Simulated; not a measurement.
Values are calculated unless marked as measured or tabulated.
All-electron atom: the dysprosium ion Dy4+ in [Kr] 4d10 4f8 5s2 5p5.5 6p0.5 (fractional occupations, a model configuration). Level of theory: scalar-relativistic Kohn-Sham, PBE, spin-polarised, spherical densities, finite nucleus; open shells are filled with parallel spins first (spin-orbit coupling, left out, can overturn this in heavy ions); Fermi nuclear charge, rms radius 5.2218 fm (a radial shooting solver on a logarithmic mesh with Libxc functionals).

X-ray form factor f0, the Fourier transform of the density (f0(0) = 62):

sin(theta)/lambda (1/angstrom),f0 (electrons)
0.05,61.366
0.1,59.620
0.15,57.108
0.2,54.160
0.25,51.021
0.3,47.865
0.4,41.981
0.5,37.002
0.6,32.872
0.8,26.418
1,21.791
1.25,18.033
1.5,15.644
2,12.104

Time and hardware: the run behind this took 0.28 s (wall time) on one thread (processor not recorded).
